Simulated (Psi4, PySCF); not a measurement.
Internal rotation in SMILES c1(sc([SeH])cc1)OC. Scanned: dihedral S8–C6–Se7–H14; all other coordinates were relaxed at GFN2-xTB. Points at φ and −φ are mirror images. Heavy atoms are numbered in the order of the SMILES COc1ccc([SeH])s1, hydrogens after them in the order of the atoms that carry them; the mirror image has the same energies with the sign of each dihedral reversed.

- RKS-B3LYP/LANL2DZ = restricted B3LYP/LANL2DZ, with its core potentials past Ne // GFN2-xTB run with PySCF 2.14.0
- PBE0-D3(BJ)/def2-SVP // GFN2-xTB (Psi4)
- PBE-D3(BJ)/def2-SVP // GFN2-xTB (Psi4)

Energies relative to the lowest point of each profile, in kJ/mol:

| φ / ° | RKS-B3LYP/LANL2DZ | PBE0-D3(BJ)/def2-SVP |
|---|---|---|
| -160 | 15.4 | 14.4 |
| -80 | 0.0 | 0.0 |
| -60 | 3.4 | 2.8 |
| -40 | 9.1 | 7.7 |
| -20 | 14.5 | 12.3 |
| 0 | 16.6 | 14.2 |
| 20 | 14.5 | 12.3 |
| 60 | 3.4 | 2.8 |
| 80 | 0.0 | 0.0 |
| 100 | 0.6 | 0.8 |
| 120 | 5.1 | 5.1 |
| 180 | 16.9 | 15.8 |

Estimate the PBE-D3(BJ)/def2-SVP values at these points.

-160: 13.7; -80: 0.0; -60: 2.5; -40: 7.1; -20: 11.6; 0: 13.5; 20: 11.6; 60: 2.5; 80: 0.0; 100: 0.9; 120: 4.8; 180: 15.1 (kJ/mol).
